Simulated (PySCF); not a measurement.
C4H7NSi, SMILES C/C(C#N)=C/[SiH3]. Heavy atoms are numbered as in [CH3:1]/[C:2]([C:3]#[N:4])=[CH:5]/[SiH3:6]. Hydrogens are named by the atom that carries them.

Geometry optimised at PBE0-D3(BJ)/def2-SVP. The geometry has at least one imaginary mode, so it is a saddle point at that level. The structure was generated by enumeration; whether it is a known compound was not checked.

Computed with PBE/def2-TZVP (PySCF).

Atomic charges (e), one atom of each kind:

| atom | IAO | Mulliken | meta-Löwdin |
|---|---|---|---|
| C1 (CH3) | -0.43 | -0.35 | -0.34 |
| C2 | 0.01 | 0.09 | 0.03 |
| C3 | 0.12 | -0.26 | 0.09 |
| N4 | -0.23 | 0.06 | -0.20 |
| C5 (CH) | -0.40 | -0.18 | -0.33 |
| Si6 (SiH3) | 0.56 | 0.14 | 0.42 |
| H on C1 | 0.17 | 0.14 | 0.14 |
| H on C5 | 0.16 | 0.12 | 0.13 |
| H on Si6 | -0.10 | -0.02 | -0.08 |

Problem. Give the Mayer and Wiberg (Löwdin basis) orders of the bonds. (An estimate is asked for; the answer gives what the named calculation found.)

Solution. 
| bond | Mayer | Wiberg |
|---|---|---|
| C1–C2 | 0.99 | 1.23 |
| C2–C3 | 1.01 | 1.25 |
| C3–N4 | 3.05 | 3.25 |
| C2–C5 | 1.81 | 1.87 |
| C5–Si6 | 0.99 | 1.14 |
